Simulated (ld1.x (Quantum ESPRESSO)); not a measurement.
# How hard is this Am TM potential?

```json
{
  "Element": "Am (Z = 95)",
  "Generator": "ld1.x (Quantum ESPRESSO) 7.5",
  "Type": "norm-conserving Troullier–Martins (Kleinman–Bylander form)",
  "Functional": "LDA (PZ)",
  "Relativity": "scalar-relativistic",
  "Frozen core": "[Xe] 4f14 5d10",
  "Valence charge": "17",
  "Reference configuration": "5f7 6s2 6p6 6d0 7s0 7p0 (charge +2)",
  "Partial waves": "6s (bound): rc 2.25 bohr; 6p (bound): rc 1.95 bohr; 6d (bound, empty): rc 2.80 bohr; 5f (bound): rc 1.15 bohr",
  "Local potential": "the f channel",
  "Core correction": "Bessel-smoothed model core inside 1.15 bohr"
}
```

The pseudo-atom Hamiltonian at the reference potential is diagonalised in spherical Bessel functions j_l(qr) that vanish at 20 bohr, with q² up to the cutoff. All-electron valence levels (Ry): 6s -4.7648, 7s -1.0976, 6p -2.6996, 7p -0.7112, 6d -0.9833, 5f -1.1976.

Q: How do the lowest levels (Ry) of each channel move with the cutoff, and are there ghosts?

A:

```
cutoff (Ry)      s #1     s #2     s #3     s #4      p #1     p #2     p #3     p #4     d #1     d #2     d #3     f #1     f #2  Σ f·Δε (mRy)
          8   -4.7611  -1.4035  -0.5590  -0.2883   -2.6694  -0.7176  -0.3294  -0.1721  -0.9741  -0.3664  -0.1984  -0.3196  -0.1845        6333.7
         21   -9.5162  -4.7597  -1.0985  -0.4402   -2.6912  -0.7442  -0.3438  -0.1850  -0.9833  -0.3695  -0.2002  -0.3578  -0.2077        5938.7
         45  -20.9347  -4.7647  -1.1412  -0.4564  -10.3438  -2.6987  -0.7119  -0.3270  -0.9833  -0.8581  -0.3663  -0.6281  -0.2649        3991.8
         70  -23.7974  -4.7648  -1.1705  -0.4700  -14.2484  -2.6995  -0.7130  -0.3275  -3.8647  -0.9833  -0.3688  -0.9636  -0.2824        1638.0
        120  -24.3152  -4.7648  -1.1917  -0.4822  -15.3491  -2.6996  -0.7138  -0.3278  -4.9901  -0.9833  -0.3689  -1.1860  -0.2884          80.5
        230  -24.3212  -4.7648  -1.1930  -0.4830  -15.3672  -2.6996  -0.7138  -0.3278  -5.0382  -0.9833  -0.3689  -1.1975  -0.2887           0.3
        400  -24.3215  -4.7648  -1.1930  -0.4830  -15.3677  -2.6996  -0.7138  -0.3278  -5.0387  -0.9833  -0.3689  -1.1975  -0.2887           0.0
```

Result: ghost states, extra bound levels that the all-electron valence spectrum of the same l lacks: s at -330.9 eV, p at -209.1 eV, d at -68.6 eV, s at -16.2 eV (a true bound ghost makes a file unfit for plane-wave use); 10 mRy is reached at 160 Ry and 1 mRy at 180 Ry.

6 of 9 tests not solved or not reliable.

Time and hardware: the run behind this took 5.9 s of wall time on one thread (processor not recorded).
